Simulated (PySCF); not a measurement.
Al(H)3(HNMe2) (C₂H₁₀AlN), SMILES CNC.[AlH3] (of its parts, which are bonded in the computed structure), neutral, multiplicity 1. Atoms are numbered in the order given.

```xyz
14

Al    -1.5339     0.0599     0.0000
H     -1.9622    -0.6607     1.3734
H     -1.9622    -0.6607    -1.3734
H     -1.4544     1.6672     0.0000
C      1.1366     0.1148    -1.2201
N      0.4870    -0.3728     0.0000
C      1.1366     0.1148     1.2201
H      2.2080    -0.1449    -1.2437
H      1.0328     1.2084    -1.2645
H      0.6336    -0.3127    -2.0976
H      0.5230    -1.3943     0.0000
H      2.2080    -0.1449     1.2437
H      1.0328     1.2084     1.2645
H      0.6336    -0.3127     2.0976
```
Charge 0, spin multiplicity 1.

Geometry: PBE0-D3(BJ)/def2-SVP. The structure was generated by enumeration; whether it is a known compound was not checked.

All values below come from PySCF with PBE/def2-TZVP.

ESP charges are fitted to the potential on shells at 1.4 to 2.0 van der Waals radii. Atomic charges (e):

| atom | IAO | Mulliken | Löwdin | meta-Löwdin | ESP fit |
|---|---|---|---|---|---|
| Al1 | 0.36 | 0.08 | -0.08 | 0.16 | 0.53 |
| H2 | -0.22 | -0.15 | -0.12 | -0.16 | -0.28 |
| H3 | -0.22 | -0.15 | -0.12 | -0.16 | -0.28 |
| H4 | -0.22 | -0.15 | -0.12 | -0.16 | -0.26 |
| C5 | -0.33 | -0.31 | -0.31 | -0.26 | -0.49 |
| N6 | -0.30 | -0.14 | 0.08 | -0.20 | -0.12 |
| C7 | -0.33 | -0.31 | -0.31 | -0.26 | -0.49 |
| H8 | 0.14 | 0.13 | 0.11 | 0.11 | 0.17 |
| H9 | 0.17 | 0.15 | 0.13 | 0.14 | 0.20 |
| H10 | 0.17 | 0.16 | 0.13 | 0.14 | 0.18 |
| H11 | 0.28 | 0.23 | 0.21 | 0.25 | 0.31 |
| H12 | 0.14 | 0.13 | 0.11 | 0.11 | 0.17 |
| H13 | 0.17 | 0.15 | 0.13 | 0.14 | 0.20 |
| H14 | 0.17 | 0.16 | 0.13 | 0.14 | 0.18 |
